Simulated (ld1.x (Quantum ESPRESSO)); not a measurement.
## PBEsol TM dataset for B (Z = 5), scalar-relativistic all-electron reference.

- Element: boron
- Generator: ld1.x (Quantum ESPRESSO) 7.5
- Type: norm-conserving Troullier–Martins (Kleinman–Bylander form)
- Functional: PBEsol
- Relativity: scalar-relativistic
- Frozen core: [He]
- Valence charge: 3
- Reference configuration: 2s1 2p0 (charge +2)
- Partial waves: 2s (bound): rc 1.05 bohr; 2p (bound, empty): rc 3.40 bohr
- Local potential: all-electron potential smoothed inside 1.60 bohr (lloc = -1)
- Core correction: none

All-electron outer shells of the reference configuration (PBEsol, scalar-relativistic, ld1.x):

```csv
shell,level (eV),outermost node (bohr),outermost maximum (bohr)
2s,-31.28,0.46,1.39
2p,-25.27,–,1.27
```

(1) Estimate the cutoffs (Ry, on a coarse ladder) from which the occupation-weighted sum of valence levels, in a spherical-Bessel basis at the reference potential, stays within 10 and 1 mRy of its value at 400 Ry.

(2) Does the potential have ghost states?

(3) Tests: 2s2 2p1; 2s2 2p0; 2s2 2p0.5; 2s2 2p1.3; 2s0 2p3; 2s1 2p2; 2s1 2p1. Which has the largest error in its energy relative to the reference configuration, and how large is it?

## Answers

(1) 21 Ry and 70 Ry.

(2) No extra level below or beside the all-electron valence levels (s, p, d, f tested).

(3) 2s0 2p3, with +957 meV (all-electron minus pseudo) on -21.74 eV.

Timing: the calculation behind this took 3.3 s on one thread (processor not recorded).
